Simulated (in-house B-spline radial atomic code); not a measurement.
Ionisation energies with and without relativity, with size and susceptibility from the Dirac run. Dirac energy differences include first-order Breit, QED and recoil terms. NIST's values go from ground level to ground level; the uncertainty of those that are theory runs from under 0.1 % in few-electron ions to several per cent in heavy many-electron ones. Computed with an all-electron radial atomic-structure program (B-spline basis): non-relativistic Hartree-Fock and Dirac-Hartree-Fock, averages of the configuration (point nuclei without relativity, finite nuclei with it).

| ion | configuration | configuration after | ionisation non-relativistic (eV) | ionisation Dirac Breit and QED (eV) | tabulated value (eV) | tabulated kind | radius at density 0.001 (bohr) | diamagnetic susceptibility (10⁻⁶ cm³/mol) |
| --- | --- | --- | --- | --- | --- | --- | --- | --- |
| Fe2+ | [Ar] 3d6 | [Ar] 3d5 | 31.95 | 31.72 | 30.651 | measured | 2.969 | -12.614 |
| Ga2+ | [Ar] 3d10 4s1 | [Ar] 3d10 | 29.18 | 29.61 | 30.72576 | measured | 3.335 | -14.005 |
| Ru2+ | [Kr] 4d6 | [Kr] 4d5 | 29.34 | 28.90 | 28.47 | semi-empirical | 3.448 | -24.399 |
| Nd2+ | [Xe] 4f4 | [Xe] 4f3 | 22.05 | 18.68 | 22.09 | semi-empirical | 3.578 | -33.099 |
| Ac2+ | [Rn] 7s1 | [Xe] 4f14 5d10 6s2 6p6 | 15.12 | 16.60 | 17.436 | semi-empirical | 4.602 | -54.848 |
| No2+ | [Rn] 5f14 | [Rn] 5f13 | 34.58 | 24.85 | 25.8 | semi-empirical | 3.411 | -40.132 |

Time and hardware: 24 timed runs behind this took 0.04 to 2 s of wall time each (median 0.52 s), on one thread (processor not recorded).
